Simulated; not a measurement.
Reactions of CH7FOSi2 (`CO[SiH2][SiH2]F`).

Program: an electronic-structure code. Geometries: PBE0-D4/def2-TZVP. ΔE: electronic, gas phase. CBS: MP2 limit from def2 TZ/QZ plus the TZ coupled-cluster correction, frozen cores. This one scheme is used for every species. DFT in def2-TZVPP. Open shells (•) are unrestricted, without spin–orbit coupling. For Ge, Se outer-core shells are correlated without core-valence functions, which leaves a few kJ/mol of doubt a bond. Scalar relativity is left out up to krypton. Each species was taken in one conformer, which may not be the lowest. Close contacts that the SMILES don't draw, and that count in the energies: Se···Al 2.66 Å in `[AlH2][O]C[SeH]`.

```csv
reaction,B2PLYP (eV)
`CO[SiH2][SiH2]F` → `F[SiH2]`• + `CO[SiH2]`•,3.23
`CO[SiH2][SiH2]F` + `O[SiH](O)O[SiH3]` → `F[SiH2][SiH3]` + `CO[Si](O)(O)O[SiH3]`,-0.40
`CO[SiH2][SiH2]F` + `[AlH2][O]C[SeH]` → `F[SiH2]OC[SeH]` + `CO[SiH2][AlH2]`,0.40
`CO[SiH2][SiH2]F` + HCl → `CO[SiH2][SiH2]Cl` + H–F,0.32
`CO[SiH2][SiH2]F` → `F[SiH2][SiH3]` + `C=O`,1.80
`CO[SiH2][SiH2]F` → `C[SiH2]O[SiH2]F`,-2.61
`CO[SiH2][SiH2]F` → `O[SiH2][SiH2]CF`,1.50
`CO[SiH2][SiH2]F` + `B[Se][GeH3]` → `CO[SiH2][GeH3]` + `B[Se][SiH2]F`,-0.31
`CO[SiH2][SiH2]F` + `[OH][GeH2][SH]` → `C[S][GeH2][OH]` + `O[SiH2][SiH2]F`,-0.34
`CO[SiH2][SiH2]F` + `OBS` → `F[SiH2]OBS` + `CO[SiH3]`,-1.33
```

(1) Give the CCSD(T)/CBS values in the same order. (An estimate is asked.)

Largest T1 diagnostic: 0.015, for `C=O`.

Answers

(1) The calculation gave: 3.47, -0.43, 0.41, 0.24, 1.91, -2.63, 1.49, -0.36, -0.40, -1.30 eV.

Wall times of runs on species here (2 to 15 atoms): PBE0-D4/def2-TZVPP single point (24 runs), 0.15 to 6 s each on 2 to 4 threads, plus one NVIDIA H100 GPU for one of the runs; PBE0-D4/def2-TZVP vibrational analysis (18 runs), 1.2 s to 4.7 min each on 2 to 4 threads. They ran on various AMD EPYC, Arm Neoverse and Intel Xeon processors (where recorded). Some hosts and some GPUs were shared with other jobs. The program was a development build.
